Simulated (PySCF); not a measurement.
Point-charge models of (Me2Al-mu-SH)2 (C4H14Al2S2) against its computed dipole.

Coordinates (PBE0-D3(BJ)/def2-SVP, Å) and charges (e) from the PBE0/pcSseg-1 (pcSseg-2 on Al) density (PySCF):

| atom | x | y | z | Mulliken | IAO | Hirshfeld | ESP-fitted |
| --- | --- | --- | --- | --- | --- | --- | --- |
| Al1 | 0.604 | 1.252 | -0.793 | +0.6513 | +0.8553 | +0.3995 | +0.8405 |
| C2 | 2.114 | 1.173 | -2.036 | -0.6568 | -0.7964 | -0.2856 | -0.8898 |
| C3 | -0.442 | 2.823 | -0.287 | -0.6507 | -0.7953 | -0.2843 | -0.5278 |
| S4 | -0.986 | -0.427 | -1.419 | -0.3700 | -0.2635 | -0.0803 | -0.4616 |
| Al5 | -0.665 | -1.209 | 0.824 | +0.6516 | +0.8551 | +0.3992 | +0.8404 |
| C6 | -0.072 | -3.074 | 0.771 | -0.6571 | -0.7965 | -0.2857 | -0.8945 |
| C7 | -2.134 | -0.462 | 1.876 | -0.6505 | -0.7952 | -0.2842 | -0.5293 |
| S8 | 1.237 | 0.180 | 1.254 | -0.3697 | -0.2633 | -0.0800 | -0.4624 |
| H9 | 1.824 | 1.539 | -3.036 | +0.1463 | +0.1510 | +0.0319 | +0.1911 |
| H10 | 2.949 | 1.805 | -1.689 | +0.1462 | +0.1507 | +0.0316 | +0.1913 |
| H11 | 2.509 | 0.151 | -2.165 | +0.1292 | +0.1389 | +0.0243 | +0.1585 |
| H12 | -0.954 | 3.259 | -1.162 | +0.1421 | +0.1501 | +0.0313 | +0.0894 |
| H13 | 0.201 | 3.608 | 0.144 | +0.1417 | +0.1500 | +0.0315 | +0.0884 |
| H14 | -1.218 | 2.589 | 0.461 | +0.1401 | +0.1460 | +0.0291 | +0.1069 |
| H15 | -0.099 | -1.267 | -1.999 | +0.1801 | +0.1131 | +0.0706 | +0.2130 |
| H16 | -0.886 | -3.739 | 0.438 | +0.1461 | +0.1508 | +0.0317 | +0.1921 |
| H17 | 0.235 | -3.417 | 1.774 | +0.1462 | +0.1509 | +0.0318 | +0.1923 |
| H18 | 0.783 | -3.238 | 0.094 | +0.1295 | +0.1391 | +0.0244 | +0.1613 |
| H19 | -3.087 | -0.963 | 1.637 | +0.1416 | +0.1499 | +0.0315 | +0.0887 |
| H20 | -1.954 | -0.591 | 2.956 | +0.1420 | +0.1500 | +0.0313 | +0.0905 |
| H21 | -2.276 | 0.616 | 1.694 | +0.1401 | +0.1460 | +0.0292 | +0.1072 |
| H22 | 2.152 | -0.652 | 0.707 | +0.1806 | +0.1132 | +0.0706 | +0.2140 |

Problem. What dipole does each set of charges give (1 e·Å = 4.803 D), and what does the density give?

Solution. The full density gives (1.20, -1.10, -0.74) D, 1.79 D in size; dipole vectors point from the negative to the positive end.

```tsv
scheme	μx	μy	μz	size (D)	share of the full size (%)	angle to the full dipole (°)
Mulliken	1.39	-1.29	-0.86	2.08	116	0
IAO	1.14	-1.05	-0.71	1.70	95	0
Hirshfeld	0.85	-0.78	-0.53	1.27	71	0
ESP-fitted	1.14	-1.05	-0.70	1.70	95	0
```

Problem. Which set comes closest?

Solution. Length of the difference vector: ESP-fitted 0.09 D, IAO 0.09 D, Mulliken 0.29 D, Hirshfeld 0.52 D. Closest: ESP-fitted and IAO. The schemes that divide the density aren't constrained to reproduce the dipole.

Problem. What is left for the Hirshfeld atoms' own dipoles?

Solution. The shares of the density sum to the whole, so what Σ q r misses lies in dipoles about the nuclei. The atomic dipoles sum to (1.20, -1.10, -0.74) − (0.85, -0.78, -0.53) = (0.35, -0.32, -0.21) D, 0.52 D in size.

Problem. With the origin at the mean of the coordinates, (-0.007, -0.002, 0.002) Å, which are the largest single terms, by size, of the Hirshfeld dipole along the direction of the full one?

Solution. C7 +2.62, C3 +2.61, C2 -2.11, C6 -2.10, H15 +0.53 D; all 22 atoms together +1.27 D. The single terms depend on the origin, their sum doesn't.

Problem. Give the size of the full dipole in other units.

Solution. 1.79 D = 0.704 au = 0.372 e·Å = 5.97 × 10⁻³⁰ C·m.

One conformer (not necessarily the lowest) at the PBE0-D3(BJ)/def2-SVP geometry, without solvent, vibrations or thermal averaging.

The PBE0/pcSseg-1 Al:pcSseg-2 NMR shielding run behind this (22 atoms in its input) took 39 s on 2 threads of Intel Xeon 6975P-C, with a peak memory of 2.1 GiB. The host was shared with other jobs.
